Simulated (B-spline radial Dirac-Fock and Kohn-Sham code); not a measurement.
## Ac⁶⁺: L3-M23M23 lines in intermediate coupling

System: Ac⁶⁺, [Xe] 4f14 5d10 6s2 6p3.

The run's input, task.json:

```json
{"items": [{
  "Z": 89,
  "q": 6,
  "cfg": [[1, 0, 2], [2, 0, 2], [2, 1, 6], [3, 0, 2], [3, 1, 6], [3, 2, 10], [4, 0, 2], [4, 1, 6], [4, 2, 10], [4, 3, 14], [5, 0, 2], [5, 1, 6], [5, 2, 10], [6, 0, 2], [6, 1, 3]],
  "A": 227,
  "rrms": 5.6697,
  "do": ["binding", "quiet", "double"]
}]}
```

Command: `python xray_run.py task.json out`

Level of theory: ΔSCF Dirac-Fock with Breit, self-energy and vacuum polarisation, finite nucleus, configuration average; a radial atomic solver. The two-hole levels come from diagonalising the Coulomb interaction among the jj configurations; intensities are independent-particle Coulomb rates. Kinetic energies are from the vacuum level. The model has no electron correlation. Open outer shells are spectators and are not coupled to the holes.

```tsv
kinetic energy (eV)	J	leading jj holes (weight)	leading LS term (weight)	intensity (%)
6365.7	0	M2M2 (1.00)	³P0 (0.65)	0.0
7116.9	2	M2M3 (1.00)	¹D2 (0.68)	32.5
7128.9	1	M2M3 (1.00)	³P1 (1.00)	14.3
7844.7	0	M3M3 (1.00)	¹S0 (0.65)	12.6
7868.3	2	M3M3 (1.00)	³P2 (0.68)	40.6
```

The strongest line, by its leading LS label ³P2, lies at 7868.3 eV. The mean weight of the leading component is 1.00 in jj and 0.73 in LS coupling, so jj labels describe these levels better.

Run: 50 s of CPU time on 1 thread of Neoverse-V2 (shared host), peak memory 0.61 GiB.

Values without a named source are computed, but for edge energies of neutral atoms, which are taken from tables.
